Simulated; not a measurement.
Reactions of `O[SiH2]OCF`.

Calculated with an electronic-structure code (gas phase, PBE0-D4/def2-TZVP geometries, no zero-point term in ΔE). CCSD(T)/CBS adds triple-zeta CCSD(T) − MP2 to the extrapolated MP2 energy (def2 sets, frozen cores). This one scheme is used for every species, atoms too. Open shells (•) are unrestricted, without spin–orbit coupling. Spin–orbit coupling would lower the free atoms: a little for C, F, O, Si. For Ge outer-core shells are correlated without core-valence functions, so the limit isn't a true one: a few kJ/mol of doubt a bond, and 10 to 20 or more in all where bonds break to atoms. Scalar relativity is left out up to krypton. Each species was taken in one conformer, which may not be the lowest.

Q: Order these by ΔE at CCSD(T)/CBS, lowest first. (Estimate.)
A. `O[SiH2]OCF` + H₂S → `O[SiH2]OCS` + H–F
B. `O[SiH2]OCF` → `[O]CF`• + `O[SiH2]`•
C. `O[SiH2]OCF` + H₂ → `FCO[SiH3]` + H₂O
D. `O[SiH2]OCF` + `O[SiH2]S` → `O[SiH2]O[SiH2]S` + `OCF`
E. `O[SiH2]OCF` + `[SH][GeH3]` → `O[SiH2][S][GeH3]` + `OCF`
F. `O[SiH2]OCF` + SiH₄ → `FCO[SiH2][SiH3]` + H₂O
G. `O[SiH2]OCF` → C• + F• + 5 H• + 2 O• + Si•
H. `O[SiH2]OCF` + H₂O → `OCO[SiH2]O` + H–F

A: D (-0.28 eV), A (-0.19 eV), H (-0.06 eV), E (+0.31 eV), C (+0.92 eV), F (+1.18 eV), B (+5.35 eV), G (+39.29 eV).

Largest T1 diagnostic: 0.021, for `[O]CF`•.

Wall times of runs on species here (2 to 12 atoms): PBE0-D4/def2-TZVP relaxation (17 runs), 0.15 s to 2.8 min each; PBE0-D4/def2-TZVP vibrational analysis (12 runs), 0.15 s to 5.7 min each. They ran on 2 to 4 threads of various AMD EPYC, Arm Neoverse and Intel Xeon processors (where recorded). Some hosts were shared, so the times are rough. The program was a development build.
